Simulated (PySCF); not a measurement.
## Computed structure and properties of [Au(CN)2]−

System: [Au(CN)2]− (singlet); start: template (D∞h). Method: PySCF 2.14.0, RKS B3LYP, Au def2-SVP with ECP60, C def2-SVP, N def2-SVP; non-relativistic Hamiltonian with scalar-relativistic core potentials where named; density fitting; no spin-orbit coupling.

Input of the relaxation:

```python
mol = gto.M(atom='''
Au     0.00000     0.00000     0.00000
C      0.00000     0.00000     1.99500
N      0.00000     0.00000     3.16500
C      0.00000     0.00000    -1.99500
N      0.00000     0.00000    -3.16500''',
    basis={'Au': 'def2-SVP', 'C': 'def2-SVP', 'N': 'def2-SVP'},
    ecp={'Au': 'def2-SVP'},
    charge=-1, spin=0)
mf = dft.RKS(mol, xc='B3LYP')
mf.grids.atom_grid = (50, 194)
mf = mf.density_fit()  # fitting sets: Au def2-universal-JKFIT, C def2-universal-JKFIT, N def2-universal-JKFIT
mf.conv_tol = 1e-08; mf.max_cycle = 55
mf.kernel(dm0)  # dm0: converged density of the start geometry
# quasi-Newton relaxation in Cartesian coordinates to a largest gradient under 0.00045 Eh/bohr, steps kept in the point group
```

Run from Python with OMP_NUM_THREADS=2; the lines above give its settings. Where DIIS fails, smearing, a level shift and second-order steps follow.
It took 12 s on 2 threads of Intel(R) Xeon(R) Platinum 8375C CPU @ 2.90GHz (Ice Lake) (shared host), from the converged density of the start.

Course of the relaxation:

```json
{"step": "0", "energy above end (eV)": "0.0112", "largest force component within the symmetry (eV/Å)": "0.651"}
{"step": "1", "energy above end (eV)": "0.0013", "largest force component within the symmetry (eV/Å)": "0.317"}
{"step": "2", "energy above end (eV)": "0.0006", "largest force component within the symmetry (eV/Å)": "0.235"}
{"step": "3", "energy above end (eV)": "0.0000", "largest force component within the symmetry (eV/Å)": "0.003"}
```

Relaxed geometry (D∞h):

```xyz
5

Au    0.0000    0.0000    0.0000
C     0.0000    0.0000    2.0197
N     0.0000    0.0000    3.1877
C     0.0000    0.0000   -2.0197
N     0.0000    0.0000   -3.1877
```

```tsv
contact	Å
Au1–C2 (CN)	2.020
Au1–C4 (CN)	2.020
```

On the finer grid (75, 302):

```json
{
 "HOMO": "-3.46 eV",
 "LUMO": "3.40 eV",
 "Dipole about the centre of mass": "0.00 D",
 "Set of Mulliken populations of Au1 outside the core potential": "s 3.34, p 6.24, d 9.60, f 0.01",
 "D3(BJ) dispersion energy (not in the energies)": "-0.226 eV"
}
```

```tsv
atom	Mulliken (e)	Löwdin (e)	spin (e)
Au1	-0.19	-0.21	0.00
C2	-0.25	-0.21	0.00
N3	-0.16	-0.18	0.00
C4	-0.25	-0.21	0.00
N5	-0.16	-0.18	0.00
```

On the grid (50, 194), as all that follows. Harmonic modes: a minimum; lowest 77 cm⁻¹ (negative: unstable), highest 2266 cm⁻¹, zero-point energy 0.427 eV.

Taking off one CN (charge -1, singlet; the rest: singlet) in vacuum, both parts rigid, costs 4.54 eV; the small basis without counterpoise inflates it.

Rigid scan of CN along the line from its metal:

(distance to C2 (Å), energy (eV)): (1.72, 1.126), (1.82, 0.415), (1.92, 0.087), (2.02, 0.000), (2.12, 0.063), (2.22, 0.216), (2.42, 0.647), (2.72, 1.346), (3.12, 2.125), (3.62, 2.802)

One start shape was tried, so this needn't be the lowest isomer.
